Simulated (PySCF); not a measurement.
Ionisation energy of Ac²⁺ by level of theory

Ac²⁺ [Rn] 7s1 [7s1/2^1, M_J = 1/2] → Ac³⁺ [Rn], as a difference of total energies. Computed with PySCF 2.14 in dyall-v2z (26s23p17d10f, 250 functions), with the two-component X2C-1e Hamiltonian. Correlated levels: [Kr] 4d10 4f14 frozen; the 180 highest virtual spinors dropped. "Screened" scales the spin-orbit matrix elements by Boettger's factors to mimic the two-electron term; Breit and QED terms are absent.

```json
{"method": "GMP2 (spin-free)", "ionisation energy (eV)": "17.337", "difference from reference (eV)": "-0.099"}
{"method": "GHF (screened spin-orbit)", "ionisation energy (eV)": "16.614", "difference from reference (eV)": "-0.822"}
{"method": "GMP2 (screened spin-orbit)", "ionisation energy (eV)": "17.323", "difference from reference (eV)": "-0.113"}
```

Reference: 17.436 ± 0.006 eV (semi-empirical (NIST evaluation); NIST Atomic Spectra Database, ionization energies).
